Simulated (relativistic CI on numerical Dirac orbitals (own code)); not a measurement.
## What each ingredient does to the levels of Fr83+

Base calculation: Dirac-Coulomb-Breit CI, orbitals from a KLI potential per configuration, model QED (radiative potential, 1s self-energy scaled to tabulated hydrogen-like ionisation energies), unscaled Slater integrals.

Configuration list (outside the closed core 1s2): 2s2, 2s.2p, 2p2, 2p.3s, 2p.3p, 2s.3s, 2s.3p, 2s.3d, 2s.4s, 2s.4p, 2s.4d, 2s.4f, 3s2, 3s.3p, 3p2. Levels of other configurations are missing.

Variants: (1) configuration mixing switched off. Shifts of the energy above 2s2 1S_0, in eV, for the lowest level and the first level of each name with at least 55 % of one term (blank where a level changes its place among those of its configuration and J or its character, or is not in the variant):

```
      Level     Base   Δ(1)
   2s2 1S_0      0.0    0.0
2s.2p 3P°_0    235.0  -11.5
2s.2p 3P°_1    274.1  -11.5
   2p2 3P_0    646.9  -20.6
2s.2p 3P°_2   3382.4  -11.8
2s.2p 1P°_1   3495.5  -11.6
   2p2 3P_1   3738.4  -11.7
   2p2 1D_2   3755.7  -11.4
   2p2 3P_2   6904.3  -11.6
   2p2 1S_0   6989.5  -13.6
 2s.3s 3S_1  16145.7  -10.9
 2s.3s 1S_0  16191.8   -7.9
2s.3p 3P°_1  16251.1  -10.4
2s.3p 3P°_0  16252.6  -11.9
```

At this charge energies of transitions that change n are usually good to better than 1 %, and those within a shell (Δn = 0) to a few per cent.

Ionisation energy from the two ground configurations alone: base 28257.1 eV. The NIST ASD value (theoretical) is 28260 eV.

LS names give the leading component of a level, which can be under half, so a name can repeat, a term be missing and a line seem to break the LS rules.

Timing: of two timed runs behind this, the shorter took 0.56 s of wall time and the longer 0.6 s, on one thread (processor not recorded).
